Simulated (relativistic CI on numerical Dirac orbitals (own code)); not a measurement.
## Calculated levels, Fr LXX

These numbers are calculated, not measured: Dirac-Coulomb-Breit CI, KLI orbitals optimised for each configuration, model QED, unscaled Slater integrals (own radial code, finite nucleus).

CI space (outside the closed core [Ne]): 3s2 3p6, 3s2 3p5 3d, 3s 3p6 3d, 3s2 3p5 4s, 3s2 3p5 4p, 3s2 3p5 4d, 3s2 3p5 4f, 3s 3p6 4s, 3p6 3d 4p, 3s 3p6 4p, 3s 3p6 4d, 3s 3p6 4f, 3s2 3p5 5s, 3s2 3p5 5p, 3s2 3p5 5d, 3s2 3p5 5f, 3s2 3p5 5g, 3s 3p6 5s, 3s 3p6 5p, 3s2 3p5 6s, 3s 3p6 5d, 3p6 3d2, 3p5 3d3, 3p5 3d2 4s, 3p5 3d2 4p, 3p5 3d2 4d, 3p5 3d2 4f, 3p6 3d 4s, 3p5 3d 4s2, 3p5 3d 4s 4p, 3p5 3d 4s 4d, 3p5 3d 4s 4f, 3p6 4s2, 3p5 4s2 4p, 3p5 4s2 4d, 3p5 4s2 4f. Double excitations out of closed p, d and f shells are left out; levels of such configurations are missing from the list, as are those of other unlisted configurations, and high levels can miss mixing partners. These lack a partner that the ground configuration has and come out too high: 3s2 3p5 5s, 3s2 3p5 5p, 3s2 3p5 5d, 3s2 3p5 5f, 3s2 3p5 5g.

```
No.  Configuration  Term  J   E (eV)    %  Next component (%)  Landé g       jj configuration (%)
  1        3s2 3p6    1S  0     0.00  100                                            closed (100)
  2     3s2 3p5 3d   3P°  0   293.45  100                                     3p3/2^3 3d3/2 (100)
  3     3s2 3p5 3d   3P°  1   308.59   63              34 3D°    1.125         3p3/2^3 3d3/2 (98)
  4     3s2 3p5 3d   3F°  3   311.64   55              38 1F°    1.050        3p3/2^3 3d3/2 (100)
  5     3s2 3p5 3d   3D°  2   317.30   53              19 3F°    1.053        3p3/2^3 3d3/2 (100)
  6     3s2 3p5 3d   3F°  4   468.92  100                        1.232        3p3/2^3 3d5/2 (100)
  7     3s2 3p5 3d   1D°  2   476.21   47              43 3P°    1.193        3p3/2^3 3d5/2 (100)
  8     3s2 3p5 3d   3D°  3   489.87   70              28 1F°    1.218        3p3/2^3 3d5/2 (100)
  9     3s2 3p5 3d   1P°  1   526.49   57              23 3P°    1.001         3p3/2^3 3d5/2 (98)
 10     3s2 3p5 3d   3F°  2  1069.23   74              21 1D°    0.748  3p1/2 3p3/2^4 3d3/2 (100)
 11     3s2 3p5 3d   3D°  1  1115.54   46              40 1P°    0.821   3p1/2 3p3/2^4 3d3/2 (99)
 12     3s2 3p5 3d   3P°  2  1237.78   46              37 3D°    1.266  3p1/2 3p3/2^4 3d5/2 (100)
 13     3s2 3p5 3d   3F°  3  1243.87   43              34 1F°    1.093  3p1/2 3p3/2^4 3d5/2 (100)
 14      3s 3p6 3d    3D  1  1355.46  100                        0.482             3s 3d3/2 (100)
 15      3s 3p6 3d    3D  2  1364.42   67               33 1D    1.091              3s 3d3/2 (99)
 16      3s 3p6 3d    3D  3  1521.48  100                        1.315             3s 3d5/2 (100)
 17      3s 3p6 3d    1D  2  1539.09   67               33 3D    1.039              3s 3d5/2 (99)
 18        3p6 3d2    3F  2  2731.26   71               25 1D    0.764              3d3/2^2 (100)
 19        3p6 3d2    3P  0  2762.84   66               34 1S                       3d3/2^2 (100)
 20        3p6 3d2    3F  3  2892.33  100                        1.065          3d3/2 3d5/2 (100)
 21        3p6 3d2    3P  2  2906.04   50               27 1D    1.156          3d3/2 3d5/2 (100)
 22        3p6 3d2    1G  4  2909.77   75               25 3F    1.045          3d3/2 3d5/2 (100)
 23        3p6 3d2    3P  1  2912.95  100                        1.484          3d3/2 3d5/2 (100)
 24        3p5 3d3   3D°  2  3029.80   28              17 5F°    1.069       3p3/2^3 3d3/2^3 (99)
 25        3p5 3d3   5D°  1  3037.90   24              23 3P°    1.019       3p3/2^3 3d3/2^3 (97)
 26        3p5 3d3   3P°  0  3041.73   49              44 5D°                3p3/2^3 3d3/2^3 (99)
 27        3p5 3d3   3F°  3  3042.49   25              19 3G°    1.046       3p3/2^3 3d3/2^3 (99)
 28        3p6 3d2    3F  4  3063.67   75               25 1G    1.169              3d5/2^2 (100)
 29        3p6 3d2    1D  2  3075.72   47               46 3P    1.192              3d5/2^2 (100)
 30        3p6 3d2    1S  0  3107.04   66               34 3P                       3d5/2^2 (100)
```

Energies count from the lowest computed level; ° marks odd parity. Filled j subshells are mostly left out of the jj labels.

The mean weight of the leading LS term, summed over parents, in these 30 levels is 65 %, and that of the leading jj configuration (from the same eigenvectors) 100 %, so jj coupling describes them better and the LS labels are nominal.

At this charge energies of transitions that change n are usually good to better than 1 %, and those within a shell (Δn = 0) to a few per cent.

LS names give the leading component of a level, which can be under half, so a name can repeat, a term be missing and a line seem to break the LS rules.

Run time: the calculation behind this needed 4.2 s of wall time on one thread of Arm Neoverse V1. The host was shared with other jobs.
